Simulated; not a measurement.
The praseodymium ion Pr3+, 56 electrons, occupied as [Xe] 5d2 (not the ground configuration).

Calculated with a radial shooting solver on a logarithmic mesh with Libxc functionals: scalar-relativistic Kohn-Sham, AM05, spin-unpolarised, spherical densities, point nucleus.

Energy parts (eV):
total: -251124.72
kinetic: 266690.79
electron-nucleus: -606886.68
Hartree: 94715.87
exchange-correlation: -5644.71

Orbitals (lengths in bohr, moments of r in powers of bohr; r(90%) holds 90 % of the orbital's charge):
[
 {"orbital": "1s", "occ.": "2", "eigenvalue (eV)": "-41824.24", "r(90%)": "0.0435", "<r^4>": "1.649e-06", "<r^2>": "0.0007905"},
 {"orbital": "2s", "occ.": "2", "eigenvalue (eV)": "-6770.539", "r(90%)": "0.159", "<r^4>": "0.0002706", "<r^2>": "0.01255"},
 {"orbital": "2p", "occ.": "6", "eigenvalue (eV)": "-6064.559", "r(90%)": "0.147", "<r^4>": "0.0001985", "<r^2>": "0.01002"},
 {"orbital": "3s", "occ.": "2", "eigenvalue (eV)": "-1501.803", "r(90%)": "0.400", "<r^4>": "0.01091", "<r^2>": "0.08495"},
 {"orbital": "3p", "occ.": "6", "eigenvalue (eV)": "-1278.274", "r(90%)": "0.405", "<r^4>": "0.01139", "<r^2>": "0.08495"},
 {"orbital": "3d", "occ.": "10", "eigenvalue (eV)": "-963.9127", "r(90%)": "0.387", "<r^4>": "0.009377", "<r^2>": "0.07230"},
 {"orbital": "4s", "occ.": "2", "eigenvalue (eV)": "-336.9430", "r(90%)": "0.886", "<r^4>": "0.2686", "<r^2>": "0.4307"},
 {"orbital": "4p", "occ.": "6", "eigenvalue (eV)": "-263.1707", "r(90%)": "0.947", "<r^4>": "0.3472", "<r^2>": "0.4834"},
 {"orbital": "4d", "occ.": "10", "eigenvalue (eV)": "-157.4422", "r(90%)": "1.06", "<r^4>": "0.5455", "<r^2>": "0.5836"},
 {"orbital": "5s", "occ.": "2", "eigenvalue (eV)": "-73.1729", "r(90%)": "2.01", "<r^4>": "7.164", "<r^2>": "2.232"},
 {"orbital": "5p", "occ.": "6", "eigenvalue (eV)": "-53.1479", "r(90%)": "2.30", "<r^4>": "12.05", "<r^2>": "2.861"},
 {"orbital": "4f", "occ.": "0", "eigenvalue (eV)": "-44.0387", "r(90%)": "1.46", "<r^4>": "2.073", "<r^2>": "0.9771"},
 {"orbital": "5d", "occ.": "2", "eigenvalue (eV)": "-27.4662", "r(90%)": "3.12", "<r^4>": "40.26", "<r^2>": "5.066"},
 {"orbital": "6s", "occ.": "0", "eigenvalue (eV)": "-22.5614", "r(90%)": "4.48", "<r^4>": "176.0", "<r^2>": "11.20"},
 {"orbital": "6p", "occ.": "0", "eigenvalue (eV)": "-17.4900", "r(90%)": "5.25", "<r^4>": "329.7", "<r^2>": "15.31"}
]

The highest occupied level is 5d at -27.466 eV. The configuration is held as typed, so some empty levels lie below it. The density falls to 0.001 e/bohr^3 at r = 3.69 bohr. Summed over all electrons, <r^2> = 42.85 bohr^2, which gives a Langevin (diamagnetic) susceptibility term of -33.9 x 10^-6 cm^3/mol.

Run time: the calculation behind this took 0.14 s of wall time on one thread (processor not recorded).
